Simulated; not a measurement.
AlCl, SMILES `[Al][Cl]` (excited triplet) (charge 0, multiplicity 3). This triplet is an excited state, 2.96 eV above the relaxed singlet at the level composite: frozen-core CCSD(T) with HF/cc-pV5Z and the correlation energy extrapolated as X^-3 from cc-pVQZ and cc-pV5Z, plus CCSDT(Q) minus CCSD(T) in cc-pVTZ.

Cartesian coordinates (Å):
```xyz
2

Al     1.0627     0.0000     0.0000
Cl    -1.0627     0.0000     0.0000
```
Charge 0, spin multiplicity 3.

Frozen-core energies in 6-31g from the program at a geometry from B3LYP-D3(BJ)/def2-TZVP; the HF reference has <S^2> = 2.00 and the T1 diagnostic is 0.018. The rows from HF to CCSDT(Q) use an unrestricted HF reference, while full CI uses restricted open-shell orbitals (HF energy -701.33427 Ha). The frozen cores therefore differ slightly, which puts a small offset into the error column: the negative entries for CCSDT and CCSDT(Q) do not show that these levels overshoot full CI.

```json
[
 {"level": "HF", "energy (Ha)": "-701.33485", "error against full CI (mHa)": "62.26"},
 {"level": "MP2", "energy (Ha)": "-701.38632", "error against full CI (mHa)": "10.78"},
 {"level": "CCSD", "energy (Ha)": "-701.39539", "error against full CI (mHa)": "1.72"},
 {"level": "CCSD(T)", "energy (Ha)": "-701.39680", "error against full CI (mHa)": "0.31"},
 {"level": "CCSDT", "energy (Ha)": "-701.39717", "error against full CI (mHa)": "-0.06"},
 {"level": "CCSDT(Q)", "energy (Ha)": "-701.39716", "error against full CI (mHa)": "-0.05"},
 {"level": "full CI", "energy (Ha)": "-701.39711", "error against full CI (mHa)": "0.00"}
]
```
